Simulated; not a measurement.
A nudged elastic band was laid between two geometries of CH9BN2 (13 atoms, charge 0, multiplicity 1).

Method: RKS PBE0-D4/def2-SVP.

```
movable images  : 9
climbing image  : yes
spring          : 5.0 eV/Å²
optimiser       : quadratic models (default)
start path      : through a guess of the saddle point
force threshold : 0.03 eV/Å
iteration limit : 60
end points      : relaxed
```

Image 0:

```xyz
13
Properties=species:S:1:pos:R:3
B -0.157 0.305 0.471
N 0.264 -0.355 1.743
H -0.406 -1.006 2.138
H 1.166 -0.816 1.715
H 0.687 0.308 -0.427
H -1.286 0.014 0.067
N -0.324 1.937 0.825
H -0.688 2.412 -0.001
C 0.908 2.558 1.310
H 1.272 1.938 2.140
H 1.655 2.537 0.506
H 0.753 3.595 1.646
H -1.048 1.992 1.543
```

Image 10:

```xyz
13
Properties=species:S:1:pos:R:3
B -0.114 0.593 0.408
N -0.386 -0.303 1.810
H -0.475 -1.303 1.629
H 0.376 -0.160 2.474
H 0.953 0.128 0.000
H -1.076 0.292 -0.296
N -0.098 2.019 0.826
H -0.800 2.592 0.375
C 1.140 2.731 0.999
H 1.838 2.146 1.623
H 1.688 2.954 0.057
H 0.992 3.694 1.521
H -1.241 0.037 2.252
```

Question: Which bonds break or form, and what moves?

Answer: Bonds broken: N7–H13. Bonds formed: N2–H13.

Question: What energy profile does the band end with?

Answer: It converged. The highest image is number 6 of 0 to 10, 65.9 kJ/mol above the first end and 51.9 kJ/mol above the last; the last end lies 13.9 kJ/mol above the first. A vibrational analysis at the climbing image gives one clearly imaginary mode, 1358i cm⁻¹: a first-order saddle point. The orbitals stay closed-shell, which can raise the energy where a bond breaks towards radicals; this wasn't checked here.

| image | path coordinate (Å) | energy (kJ/mol) | N7–H13 (Å) | N2–H13 (Å) |
| --- | --- | --- | --- | --- |
| 0 | 0.00 | 0.0 | 1.02 | 2.70 |
| 1 | 0.53 | 1.5 | 1.02 | 2.55 |
| 2 | 1.07 | 4.6 | 1.02 | 2.43 |
| 3 | 1.60 | 7.1 | 1.02 | 2.33 |
| 4 | 2.13 | 8.2 | 1.02 | 2.25 |
| 5 | 2.67 | 18.7 | 1.04 | 1.86 |
| 6 | 3.20 | 65.9 | 1.33 | 1.28 |
| 7 | 3.77 | 26.3 | 1.96 | 1.04 |
| 8 | 4.35 | 17.9 | 2.35 | 1.02 |
| 9 | 4.92 | 15.4 | 2.51 | 1.02 |
| 10 | 5.50 | 13.9 | 2.70 | 1.02 |

Question: What is the geometry of the highest image?

Answer: 
```xyz
13
Properties=species:S:1:pos:R:3
B -0.042 0.394 0.383
N -0.267 -0.329 1.797
H -1.127 -0.860 1.906
H 0.509 -0.874 2.164
H 1.073 0.177 -0.067
H -0.966 0.177 -0.385
N -0.139 1.848 1.038
H -0.983 2.350 0.769
C 1.014 2.727 1.020
H 1.895 2.185 1.396
H 1.262 3.078 0.003
H 0.862 3.611 1.661
H -0.296 0.936 1.993
```

Question: What are the harmonic wavenumbers there?

Answer: 1358i, 113, 205, 326, 415, 643, 662, 753, 772, 821, 874, 955, 1062, 1104, 1136, 1165, 1172, 1184, 1378, 1446, 1467, 1488, 1537, 1641, 1857, 2478, 2539, 3033, 3113, 3147, 3564, 3581, 3661 cm⁻¹.

The run took 11 min on 2 threads of Intel(R) Xeon(R) Processor @ 2.50GHz (Skylake/Cascade Lake), on a shared host, peak memory 0.22 GiB.
